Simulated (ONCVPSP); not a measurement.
## Pseudopotential generation for scandium (Sc): ONCV, LDA (Perdew-Wang 92), fully relativistic.

Sc, optimised norm-conserving Vanderbilt (ONCV), made with ONCVPSP 4.0.1 (LDA (Perdew-Wang 92), fully relativistic). Core [Ne], reference 3s2 3p6 3d1 4s1 4p1. Waves: 3s+4s: rc 1.75 bohr, ncon 3, nbas 7, qcut 8.2 1/bohr, 2 projectors; 3p+4p: rc 2.30 bohr, ncon 4, nbas 8, qcut 7.6 1/bohr, 2 projectors; 3d: rc 2.00 bohr, ncon 3, nbas 8, qcut 6.9 1/bohr, 2 projectors, debl 2.9 Ha. Local part: polynomial inside 1.25 bohr (lpopt 5, dvloc0 2 Ha). Core correction: polynomial model core, fcfact 0.15.

Open shells are filled in proportion to 2j + 1.

All-electron outer shells of the reference configuration (LDA (PZ), scalar-relativistic, ld1.x):

```json
{"shell": "2s", "level (eV)": "-474.24", "outermost node (bohr)": "0.10", "outermost maximum (bohr)": "0.28"}
{"shell": "2p", "level (eV)": "-389.32", "outermost node (bohr)": "–", "outermost maximum (bohr)": "0.23"}
{"shell": "3s", "level (eV)": "-56.00", "outermost node (bohr)": "0.42", "outermost maximum (bohr)": "0.92"}
{"shell": "3p", "level (eV)": "-34.85", "outermost node (bohr)": "0.39", "outermost maximum (bohr)": "0.97"}
{"shell": "4s", "level (eV)": "-5.01", "outermost node (bohr)": "1.33", "outermost maximum (bohr)": "3.02"}
{"shell": "3d", "level (eV)": "-4.57", "outermost node (bohr)": "–", "outermost maximum (bohr)": "1.10"}
{"shell": "4p", "level (eV)": "-2.10", "outermost node (bohr)": "1.49", "outermost maximum (bohr)": "3.93"}
```

Problem. Estimate the cutoffs (Ha) at which the residual kinetic energy of the hardest occupied pseudo-wave falls to 1 and 0.1 mHa per electron.

Solution. 19 Ha and 24 Ha.

Problem. Does the potential have ghost states?

Solution. No bound ghost flagged; no localised positive-energy state flagged.

Problem. Tests: 3s2 3p6 3d1 4s2 4p0; 3s2 3p6 3d1 4s1 4p0; 3s2 3p6 3d1 4s0 4p0; 3s2 3p6 3d0 4s2 4p0. Which has the largest error in its energy relative to the reference configuration, and how large is it?

Solution. 3s2 3p6 3d0 4s2 4p0, with +106 meV (all-electron minus pseudo) on +5.77 eV.

Cost: the ONCVPSP run behind this took 7.2 s (wall time) on one thread (processor not recorded).
